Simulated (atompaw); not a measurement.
# Plane-wave convergence, PAW (atompaw) potential for platinum

```
Element                 : Pt (Z = 78)
Generator               : atompaw 4.2.0.5
Type                    : PAW
Functional              : PBE
Relativity              : scalar-relativistic
Frozen core             : [Xe] 4f14
Valence charge          : 10
Reference configuration : 5d9 6s0.75 6p0.25
Partial waves           : 6s (bound): rc 2.65 bohr; 6s channel at 1.2 Ry: rc 2.65 bohr; 6p (bound): rc 3.00 bohr; 6p channel at 3.15 Ry: rc 3.00 bohr; 5d (bound): rc 2.35 bohr; 5d channel at 0.75 Ry: rc 2.35 bohr
Local potential         : bessel scheme, radius 2.65 bohr
Core correction         : smooth core density matched at 1.95 bohr
Augmentation charge     : gaussian compensation charge, radius 2.65 bohr; PAW radius 3.00 bohr; waves and projectors: custom rrkj gramschmidtortho
```

The pseudo-atom Hamiltonian at the reference potential is diagonalised in spherical Bessel functions j_l(qr) that vanish at 20 bohr, with q² up to the cutoff. All-electron valence levels (Ry): 6s -0.4469, 6p -0.0853, 5d -0.4919.

Problem. How do the lowest levels (Ry) of each channel move with the cutoff, and are there ghosts?

Solution.

```csv
cutoff (Ry),s #1,s #2,p #1,p #2,d #1,f #1,f #2,Σ f·Δε (mRy)
8,-0.4469,-0.0170,-0.0853,0.0334,-0.3871,0.0921,0.2190,943.4
10,-0.4469,-0.0170,-0.0853,0.0334,-0.4451,0.0921,0.2190,421.1
12,-0.4469,-0.0170,-0.0853,0.0334,-0.4734,0.0921,0.2190,166.3
15,-0.4469,-0.0170,-0.0853,0.0334,-0.4857,0.0921,0.2190,55.5
18,-0.4469,-0.0170,-0.0853,0.0334,-0.4911,0.0921,0.2190,7.2
21,-0.4469,-0.0170,-0.0853,0.0334,-0.4915,0.0921,0.2190,3.7
25,-0.4469,-0.0170,-0.0853,0.0334,-0.4915,0.0921,0.2190,3.4
30,-0.4469,-0.0170,-0.0853,0.0334,-0.4918,0.0921,0.2190,1.3
35,-0.4470,-0.0170,-0.0853,0.0334,-0.4919,0.0921,0.2190,0.4
40,-0.4470,-0.0170,-0.0853,0.0334,-0.4919,0.0921,0.2190,0.4
45,-0.4470,-0.0170,-0.0853,0.0334,-0.4919,0.0921,0.2190,0.3
400,-0.4470,-0.0170,-0.0853,0.0334,-0.4919,0.0921,0.2190,0.0
```

Result: no extra level below or beside the all-electron valence levels (s, p, d, f tested); 10 mRy is reached at 18 Ry and 1 mRy at 35 Ry.

Time and hardware: the atompaw run behind this needed 7.2 s of wall time on one thread (processor not recorded).
